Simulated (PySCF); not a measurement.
**31P chemical shifts**

Computational details: structure optimised with GFN2-xTB, σ from GIAO-PBE0/pcSseg-1, in PySCF 2.14 (fast rotation and ring inversion assumed for equivalent nuclei, a single conformation, non-relativistic, in vacuum).

Shieldings were converted by a linear fit to measured shifts: 31P (scatter 18.1 ppm rms vs H3PO4, solution or neat liquid). Occasional misses reach two or three times the rms, and more in compound classes unlike the fitted ones.

Give the 31P shifts of `C=CC1=C[P@@H](=S)CC1`, `Cc1pc(C)c(C)s1`, `CCc1pc(F)pc(OC)p1`, `Cc1pccpc1C`, `CCc1cpccp1`.

## Answers


```
                                                             compound                                           environment  δ (ppm)
                                                 C=CC1=C[P@@H](=S)CC1  phosphorus bonded to 2 C, S, H, in a 5-membered ring     16.8
                                                       Cc1pc(C)c(C)s1        phosphorus bonded to 2 C, in a 5-membered ring    207.4
[CH3:1][CH2:2][c:3]1[p:4][c:5]([F:6])[p:7][c:8]([O:9][CH3:10])[p:11]1   P11: phosphorus bonded to 2 C, in a 6-membered ring    187.8
[CH3:1][CH2:2][c:3]1[p:4][c:5]([F:6])[p:7][c:8]([O:9][CH3:10])[p:11]1    P4: phosphorus bonded to 2 C, in a 6-membered ring    176.2
[CH3:1][CH2:2][c:3]1[p:4][c:5]([F:6])[p:7][c:8]([O:9][CH3:10])[p:11]1    P7: phosphorus bonded to 2 C, in a 6-membered ring    120.1
                                                           Cc1pccpc1C   phosphorus bonded to 2 C, in a 6-membered ring (×2)    219.0
                    [CH3:1][CH2:2][c:3]1[cH:4][p:5][cH:6][cH:7][p:8]1    P5: phosphorus bonded to 2 C, in a 6-membered ring    218.1
                    [CH3:1][CH2:2][c:3]1[cH:4][p:5][cH:6][cH:7][p:8]1    P8: phosphorus bonded to 2 C, in a 6-membered ring    211.9
```

Timing: 5 timed runs behind this (PBE0/pcSseg-1 NMR shielding; inputs of 16 to 19 atoms) needed 30 s to 1.9 min of wall time each (median 73 s), on one thread of Arm Neoverse V1 or Arm Neoverse V2 (where recorded). Some hosts were shared, so the times are rough.
